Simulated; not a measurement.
A set of 12 reactions (hydrogenolysis), with CCSD(T)/CBS values in kJ/mol:

```
                                                reaction     ΔE
                       `FB[AsH2]` + H₂ → `B[AsH2]` + H–F  110.0
       `CB[SiH2][SiH2]Cl` + H₂ → `[SiH3][SiH2]Cl` + `BC`  -24.8
             `C/C(O)=C(\C)Cl` + H₂ → `C/C(O)=C/Cl` + CH₄  -58.1
           `CC[SiH2][SnH3]` + H₂ → `[SiH3][SnH3]` + `CC`  -27.7
                `N[SiH](Cl)BF` + H₂ → `FB[SiH2]Cl` + NH₃   44.1
     `[OH][SnH]([Cl])[Br]` + H₂ → `[OH][SnH2][Br]` + HCl   76.5
      `[SiH3]C[SiH]1CC1` + H₂ → `C1C[SiH2]1` + `C[SiH3]`  -14.1
 `[Cl][Al]1[CH2][CH2]1` + H₂ → `[CH2]1[CH2][AlH]1` + HCl  137.2
`C[O][GeH]([CH3])[SiH3]` + H₂ → `C[O][GeH2][CH3]` + SiH₄   -7.0
          `C[O][SnH2][Se]C` + H₂ → `C[Se][SnH3]` + CH₃OH   10.7
                  `N[SiH](F)CO` + H₂ → `OC[SiH2]F` + NH₃   56.8
      `C[N](C)[Mg][N](C)C` + H₂ → `C[N](C)[MgH]` + `CNC`   29.3
```

Program: an electronic-structure code. Geometries: PBE0-D4/def2-TZVP. ΔE: electronic, gas phase. CBS: MP2 limit from def2 TZ/QZ plus the TZ coupled-cluster correction, frozen cores. This one scheme is used for every species. Double bonds are as drawn, so ΔE can hold a change between cis and trans. Functionals use def2-TZVPP. def2 core potentials past Kr. For As, Br, Ge, Mg, Se, Sn outer-core shells are correlated without core-valence functions, which leaves a few kJ/mol of doubt a bond. Scalar relativity is left out up to krypton. One conformer a species, not always the lowest.

Q: Give the mean, mean absolute and largest difference (level minus CCSD(T)/CBS, kJ/mol) for: r2SCAN-D4, PBE0-D4, B2PLYP, PBE, r2SCAN, MP2/def2-TZVPP, CCSD/def2-TZVPP, CCSD(T)/def2-TZVPP, HF/def2-QZVPP, MP2/def2-QZVPP, SCS-MP2/def2-QZVPP, HF/CBS(def2), MP2/CBS(def2), CCSD/CBS(def2). (An estimate is asked.)

A: Computed: 
```csv
level,mean,mean absolute,largest
r2SCAN-D4,2.1,3.9,13.5
PBE0-D4,-3.0,5.5,-15.1
B2PLYP,-6.0,7.3,-11.7
PBE,-5.0,8.1,-13.7
r2SCAN,0.2,4.1,13.3
MP2/def2-TZVPP,3.0,3.3,5.7
CCSD/def2-TZVPP,-8.3,8.3,-15.0
CCSD(T)/def2-TZVPP,-3.6,4.0,-9.6
HF/def2-QZVPP,-23.6,23.6,-39.9
MP2/def2-QZVPP,5.1,5.1,9.0
SCS-MP2/def2-QZVPP,-0.9,2.6,-8.7
HF/CBS(def2),-23.6,23.6,-40.1
MP2/CBS(def2),6.5,6.5,11.2
CCSD/CBS(def2),-4.7,4.7,-7.0
```

The largest T1 diagnostic in the set is 0.014, for `B[AsH2]` (customary mark 0.02).

CCSD(T)/CBS is a level of theory with its own doubt, and the functionals carry their triple-zeta basis error, so these figures describe this set and don't rank the functionals.

Wall times of runs on species here (2 to 19 atoms): PBE0-D4/def2-TZVPP single point (35 runs), 0.05 to 13 s each on 2 to 4 threads, plus one NVIDIA H100 GPU for 4 of the runs; CCSD(T)/def2-QZVPP single point (9 runs), 0.15 s to 4.8 min each on 2 threads, plus one NVIDIA H100 GPU for one of the runs; PBE0-D4/def2-TZVP relaxation (35 runs), 0.15 s to 1.9 min each on 2 to 4 threads, plus one NVIDIA H100 GPU for 5 of the runs; PBE0-D4/def2-TZVP vibrational analysis (29 runs), 0.15 s to 4.6 min each on 2 to 4 threads, plus one NVIDIA H100 GPU for one of the runs. They ran on various AMD EPYC, Arm Neoverse and Intel Xeon processors (where recorded). Some hosts and some GPUs were shared, so the times are rough. The program was a development build.
